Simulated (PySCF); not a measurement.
Excited states between 380 and 750 nm. Vertical TDDFT excitations of isolated species (PySCF; the level stands beside each; core orbitals frozen in the response), one conformer each, no solvent. Atoms past krypton carry core potentials; spin–orbit coupling is left out.

1. `[SiH3][SiH2][SiH2][SiH2]Cl`
2. `C=CS[SiH2]C(F)(F)F`
3. `[F][W]([F])(=[S])=[S]`
4. `[H][Cu]<-[As](C)(C)C`
5. `c1c(scc1)-c1cocc1`
6. `C[Si](C)(C)C(F)(F)F`

Question: For which of them does the calculation put a singlet between 380 and 750 nm?

Answer: 3.

1. (B3LYP/def2-SVPD on a GFN2-xTB geometry) 207 nm (f 0.038); 198 nm (f 0.011); 194 nm (f 0.044); 189 nm (f 0.004); 186 nm (f 0.062).
2. (CAM-B3LYP/def2-SVPD on a GFN2-xTB geometry) 237 nm (f 0.002); 208 nm (f 0.283); 202 nm (f 0.002); 186 nm (f 0.000); 180 nm (f 0.009).
3. (B3LYP/def2-SVPD on a PBE0-D3(BJ)/def2-SVP geometry) 414 nm (f 0.001); 393 nm (f 0.019); 326 nm (f 0.003); 312 nm (f 0.000); 292 nm (f 0.006). 2 computed singlets (S1 to S2) lie in the visible range (380 to 750 nm), the largest f among them at 393 nm, f = 0.019; light of that wavelength is violet, and its complementary colour is yellow-green; a Tamm–Dancoff triplet lies at 500 nm, without intensity as long as spin–orbit coupling is left out.
4. (CAM-B3LYP/def2-SVPD on a PBE0-D3(BJ)/def2-SVP geometry) 277 nm (f 0.142 summed over 2 states); 243 nm (f 0.000 summed over 2 states); 234 nm (f 0.030 summed over 2 states); 234 nm (f 0.000); 233 nm (f 0.001 summed over 2 states).
5. (CAM-B3LYP/def2-SVPD on a PBE0-D3(BJ)/def2-SVP geometry) 267 nm (f 0.249); 224 nm (f 0.067); 215 nm (f 0.000); 212 nm (f 0.011); 207 nm (f 0.175).
6. (CAM-B3LYP/def2-SVPD on a PBE0-D3(BJ)/def2-SVP geometry) 145 nm (f 0.199 summed over 2 states); 142 nm (f 0.003); 134 nm (f 0.074 summed over 2 states); 132 nm (f 0.054); 131 nm (f 0.003).

Wall time of the runs: TDDFT B3LYP/def2-SVPD (2 runs, 5 to 14 atoms), 28 to 71 s each; TDDFT CAM-B3LYP/def2-SVPD (4 runs, 13 to 17 atoms), 91 s to 6 min each. They ran on one thread of various Arm Neoverse and Intel Xeon processors (where recorded). The times give a sense of scale, and aren't a controlled comparison. Some hosts were shared with other jobs.
